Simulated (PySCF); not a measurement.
The multiplicity was assumed; other spin states weren't computed. The geometry has D9h symmetry (within 0.05 Å) and had no frequency check at the DFT level, so a distortion to lower symmetry isn't ruled out.

Delta-SCF ions had no search for a lower state. Excitations are Tamm–Dancoff values on a coarser integration grid. The basis has no diffuse functions, so Rydberg states are missing or too high.

cyclo-B9N9 (charge 0, multiplicity 1)

The numbers are results of PBE0-D3(BJ)/def2-SVP // CAM-B3LYP-D3(BJ)/def2-SVP in PySCF, not measurements.

HOMO: -7.88 eV
dipole moment: 0.00 D
LUMO: -1.17 eV
HOMO–LUMO gap: 6.70 eV
S1 excitation (TDA): 5.37 eV
S1 oscillator strength: 0.000
vertical ionisation energy (Delta-SCF): 9.26 eV
total energy: -715.6294 Ha
cost: about 13 core-minutes (a rough figure)

Bonded distances (Å): B1–N2 1.312, B1–N18 1.312, N2–B3 1.312, B3–N4 1.312, N4–B5 1.312, B5–N6 1.312, N6–B7 1.312, B7–N8 1.312, N8–B9 1.312, B9–N10 1.312, N10–B11 1.312, B11–N12 1.312, N12–B13 1.312, B13–N14 1.312, N14–B15 1.312, B15–N16 1.312, N16–B17 1.312, B17–N18 1.312. Angles (°): N2–B1–N18 177.6, B1–N2–B3 142.4, N2–B3–N4 177.6, B3–N4–B5 142.4, N4–B5–N6 177.6, B5–N6–B7 142.4, N6–B7–N8 177.6, B7–N8–B9 142.4, N8–B9–N10 177.6, B9–N10–B11 142.4, N10–B11–N12 177.6, B11–N12–B13 142.4, N12–B13–N14 177.6, B13–N14–B15 142.4, N14–B15–N16 177.6, B15–N16–B17 142.5, N16–B17–N18 177.6, B1–N18–B17 142.4.
